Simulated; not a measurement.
PBE against PBE0 for boric acid. Each level is taken at its own relaxed geometries (where no basis is named, def2-TZVP; DFT functionals carry a dispersion term only where D3 is named).

The structure compared is the lowest at PBE0 among those that both levels reach and that pass the checks made (modes over 15 cm⁻¹, clear bonding, no singlet with degenerate open orbitals and, where defined, T1 under 0.022 for singlets or 0.03 for open shells and <S²> within 0.1 of the pure value). It is the planar Cs conformer of boric acid, with one OH group turned so that two hydrogens lie on the same side; the C3h conformer, which is the molecule's lowest, is not the one compared here. Its geometry at PBE0:

```xyz
7

O     -1.2339    -0.9516    -0.0592
B     -0.0966    -0.2069    -0.0177
O     -0.2146     1.1577     0.1192
O      1.0830    -0.8902    -0.1174
H     -2.0183    -0.4049     0.0159
H      0.6077     1.6471     0.1448
H      1.8727    -0.3511    -0.0856
```
Charge 0, spin multiplicity 1.

```json
[
 {"quantity": "mean O–B bond of the singlet (Å)", "PBE": "1.381", "r2SCAN": "1.371", "B3LYP (VWN5)": "1.372", "PBE0": "1.368", "PBE − PBE0": "+0.013"},
 {"quantity": "mean O–H bond of the singlet (Å)", "PBE": "0.969", "r2SCAN": "0.961", "B3LYP (VWN5)": "0.961", "PBE0": "0.958", "PBE − PBE0": "+0.011"},
 {"quantity": "highest mode of the singlet (cm⁻¹)", "PBE": "3779", "r2SCAN": "3878", "B3LYP (VWN5)": "3875", "PBE0": "3939", "PBE − PBE0": "-160"},
 {"quantity": "harmonic zero-point energy of the singlet (kcal/mol)", "PBE": "29.50", "r2SCAN": "30.34", "B3LYP (VWN5)": "30.28", "PBE0": "30.68", "PBE − PBE0": "-1.18"}
]
```

Singlets are unrestricted at PBE, r2SCAN, B3LYP (VWN5), PBE0. Only some starts were tried; other isomers or loose complexes may lie lower. Multiplicity 3 is left out (loose pieces at PBE0). Multiplicity 5 is left out (unconverged or unlike at the two levels, or too high above the lowest end found). Modes are matched by rank, not by symmetry. 

PBE0 is itself an approximate functional, so these are differences between two approximations. Differences are taken before rounding.
Bonds are judged by distance (1.2 times the sum of covalent radii, 1.32 for bridging hydrogen, 1.5 where pieces are held stiffly; atoms across a flat four-ring of two O, N, S or halogen bridges, and doubly bridged s-block atoms, are not joined).
